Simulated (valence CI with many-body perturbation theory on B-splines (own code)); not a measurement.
**E1 line list for Ts XXXVI**

Computed by valence CI with perturbative core correlation (CI+MBPT): four valence electrons over a frozen Dirac-Fock core [Xe] 4f14 5d10, a basis of 7 s, 7 p, 7 d, 7 f, 4 g, 2 h functions for each j, with the one-electron correlation potential Σ1 (screened to all orders), the two-electron term Σ2, the three-electron term Σ3, Breit, model QED; selected single and double excitations, second order for the rest, scaled by the run's own slope (own B-spline code, finite nucleus).

No measured spectrum was set against this ion. As an estimate, large intervals hold to a few tenths of a per cent, small ones and those within an open d or f shell to about a per cent. The start configuration was taken from a lighter ion of the sequence.

Lines 101 to 150 of 531 in falling wavelength, among levels below 532840 cm⁻¹, chosen from the strongest by gf and those to the six lowest levels. Wavelengths and rates use the calculated energies. Electric multipoles are in the length gauge, E1 and E2 with the static RPA response of the core. Weak lines are less certain than strong ones. Lines between different terms over intervals too small for the method are left out, as are lines whose strength nearly cancels. The highest levels of a list are the least certain.

Levels are named by their leading jj configuration (3d3/2^4 stands for four electrons in 3d with j = 3/2), which in mixed levels can hold well under half, so a name can repeat and another be missing. Letters in brackets count levels of one name in rising energy.

```tsv
λ vac (nm)	Upper	Lower	A (s⁻¹)	S (a.u.) with core polarisation	S without
71.33	(5f5/2 5f7/2^2 6s) J=7 [c]	(5f5/2^2 5f7/2^2) J=6 [e]	3.04e+04	8.16e-05	1.22e-04
71.32	(5f5/2 5f7/2^2 6s) J=3 [a]	(5f5/2^2 5f7/2^2) J=4 [e]	8.92e+04	1.12e-04	1.67e-04
70.98	(5f7/2^3 6s) J=1	(5f5/2 5f7/2^3) J=2 [c]	1.47e+05	7.79e-05	1.16e-04
70.94	(5f5/2 5f7/2^2 6s) J=5 [a]	(5f5/2^2 5f7/2^2) J=4 [d]	4.40e+04	8.54e-05	1.26e-04
70.51	(5f5/2 5f7/2^2 6s) J=7 [b]	(5f5/2^2 5f7/2^2) J=8 [c]	2.75e+05	7.13e-04	1.06e-03
70.37	(5f7/2^3 6s) J=5 [b]	(5f5/2 5f7/2^3) J=5 [d]	7.69e+04	1.46e-04	2.15e-04
70.23	(5f7/2^3 6s) J=3	(5f5/2 5f7/2^3) J=3 [e]	1.85e+05	2.21e-04	3.23e-04
70.20	(5f5/2^2 5f7/2 6s) J=3 [d]	(5f5/2^3 5f7/2) J=3 [c]	1.06e+05	1.27e-04	1.91e-04
69.53	(5f5/2 5f7/2^2 6s) J=6 [a]	(5f5/2^2 5f7/2^2) J=7 [b]	3.46e+04	7.45e-05	1.10e-04
68.86	(5f5/2^2 5f7/2 6s) J=4 [a]	(5f5/2^3 5f7/2) J=5 [b]	7.50e+04	1.09e-04	1.62e-04
68.70	(5f5/2 5f7/2 6s^2) J=1	(5f5/2 5f7/2^2 6s) J=2 [a]	3.20e+05	1.54e-04	2.30e-04
68.37	(5f5/2 5f7/2^2 6s) J=2 [c]	(5f5/2^2 5f7/2^2) J=3 [e]	9.95e+04	7.85e-05	1.16e-04
68.23	(5f5/2 5f7/2^2 6s) J=5 [d]	(5f5/2^2 5f7/2^2) J=6 [e]	2.84e+05	4.89e-04	7.23e-04
68.17	(5f5/2 5f7/2^2 6s) J=5 [b]	(5f5/2^2 5f7/2^2) J=5 [d]	7.83e+04	1.35e-04	1.99e-04
67.14	(5f5/2 5f7/2^2 6s) J=3 [c]	(5f5/2^2 5f7/2^2) J=2 [e]	1.37e+05	1.43e-04	2.14e-04
67.12	(5f5/2 5f7/2^2 6s) J=1 [c]	(5f5/2^2 5f7/2^2) J=2 [e]	4.93e+05	2.21e-04	3.30e-04
67.11	(5f7/2^3 6s) J=8	(5f5/2 5f7/2^3) J=7 [b]	3.68e+04	9.33e-05	1.36e-04
67.01	(5f5/2 5f7/2^2 6s) J=6 [d]	(5f5/2^2 5f7/2^2) J=6 [e]	1.14e+05	2.21e-04	3.26e-04
66.85	(5f5/2 5f7/2^2 6s) J=5 [d]	(5f5/2^2 5f7/2^2) J=5 [e]	4.11e+04	6.66e-05	9.87e-05
66.81	(5f5/2^2 5f7/2 6s) J=5 [c]	(5f5/2^3 5f7/2) J=6 [b]	6.98e+04	1.13e-04	1.64e-04
66.50	(5f5/2 5f7/2^2 6s) J=3 [e]	(5f5/2 5f7/2^3) J=4 [a]	6.14e+04	6.24e-05	9.34e-05
66.19	(5f7/2^3 6s) J=5 [a]	(5f5/2 5f7/2^3) J=5 [c]	2.40e+05	3.78e-04	5.60e-04
66.17	(5f5/2 5f7/2 6s^2) J=5	(5f5/2^2 5f7/2 6s) J=4 [d]	5.24e+04	8.24e-05	1.25e-04
65.93	(5f5/2 5f7/2^2 6s) J=3 [a]	(5f5/2^2 5f7/2^2) J=4 [d]	1.25e+05	1.24e-04	1.83e-04
65.61	(5f5/2 5f7/2^2 6s) J=5 [b]	(5f5/2^2 5f7/2^2) J=5 [c]	4.55e+04	6.97e-05	1.02e-04
65.41	(5f5/2^2 5f7/2 6s) J=5 [d]	(5f5/2^3 5f7/2) J=5 [c]	1.04e+05	1.58e-04	2.38e-04
65.35	(5f5/2 5f7/2^2 6s) J=2 [d]	(5f5/2^2 5f7/2^2) J=2 [e]	1.39e+05	9.58e-05	1.42e-04
65.20	(5f5/2^2 5f7/2 6s) J=4 [b]	(5f5/2^3 5f7/2) J=4 [b]	1.06e+05	1.30e-04	1.95e-04
65.05	(5f5/2 5f7/2^2 6s) J=4 [d]	(5f5/2^2 5f7/2^2) J=4 [f]	1.28e+05	1.57e-04	2.29e-04
64.82	(5f7/2^3 6s) J=1	(5f5/2^2 5f7/2^2) J=2 [g]	1.99e+05	8.03e-05	1.20e-04
64.73	(5f5/2 5f7/2^2 6s) J=3 [b]	(5f5/2^2 5f7/2^2) J=4 [e]	1.22e+05	1.15e-04	1.70e-04
64.58	(5f5/2 5f7/2^2 6s) J=3 [b]	(5f5/2^2 5f7/2^2) J=3 [c]	1.20e+05	1.11e-04	1.64e-04
64.41	(5f5/2 5f7/2^2 6s) J=3 [c]	(5f5/2^2 5f7/2^2) J=3 [e]	6.49e+04	5.99e-05	9.07e-05
64.40	(5f5/2 5f7/2^2 6s) J=4 [b]	(5f5/2^2 5f7/2^2) J=4 [d]	9.12e+04	1.08e-04	1.61e-04
63.97	(5f5/2 5f7/2^2 6s) J=6 [b]	(5f5/2^2 5f7/2^2) J=6 [c]	3.81e+04	6.39e-05	9.47e-05
63.79	(5f5/2 5f7/2^2 6s) J=5 [a]	(5f5/2^2 5f7/2^2) J=6 [b]	4.50e+04	6.34e-05	9.52e-05
63.39	(5f5/2^2 5f7/2 6s) J=4 [d]	(5f5/2^3 5f7/2) J=5 [c]	3.09e+05	3.50e-04	5.20e-04
63.25	(5f5/2 5f7/2^2 6s) J=4 [a]	(5f5/2^2 5f7/2^2) J=4 [c]	1.08e+05	1.21e-04	1.81e-04
63.21	(5f5/2^2 5f7/2 6s) J=4 [c]	(5f5/2^3 5f7/2) J=4 [b]	5.30e+04	5.94e-05	8.85e-05
63.15	(5f7/2^3 6s) J=6	(5f5/2 5f7/2^3) J=6 [c]	8.35e+04	1.35e-04	1.96e-04
62.88	(5f7/2^3 6s) J=5 [a]	(5f5/2 5f7/2^3) J=4 [b]	1.04e+05	1.40e-04	2.06e-04
62.77	(5f5/2 5f7/2^2 6s) J=2 [d]	(5f5/2^2 5f7/2^2) J=3 [e]	1.04e+05	6.32e-05	9.32e-05
62.63	(5f5/2 5f7/2^2 6s) J=9	(5f5/2^2 5f7/2^2) J=8 [c]	3.94e+05	9.09e-04	1.35e-03
62.46	(5f5/2 5f7/2^2 6s) J=5 [c]	(5f5/2^2 5f7/2^2) J=5 [c]	1.23e+05	1.63e-04	2.45e-04
62.34	(5f5/2^3 6s) J=4	(5f5/2^4) J=4	4.05e+04	4.36e-05	6.56e-05
62.07	(5f5/2 5f7/2^2 6s) J=2 [b]	(5f5/2^2 5f7/2^2) J=3 [c]	1.81e+05	1.07e-04	1.60e-04
61.67	(5f5/2 5f7/2^2 6s) J=4 [c]	(5f5/2^2 5f7/2^2) J=5 [d]	1.08e+05	1.12e-04	1.68e-04
61.67	(5f7/2^3 6s) J=6	(5f5/2 5f7/2^3) J=6 [b]	8.05e+04	1.21e-04	1.79e-04
61.28	(5f5/2 5f7/2^2 6s) J=5 [b]	(5f5/2^2 5f7/2^2) J=6 [c]	1.07e+05	1.34e-04	1.99e-04
61.27	(5f7/2^3 6s) J=4	(5f5/2 5f7/2^3) J=5 [c]	5.22e+05	5.33e-04	7.95e-04
```

The run behind this took 3.9 min (wall time) on one thread of Intel Xeon at 2.3 GHz. The host was shared with other jobs, which can slow a run.
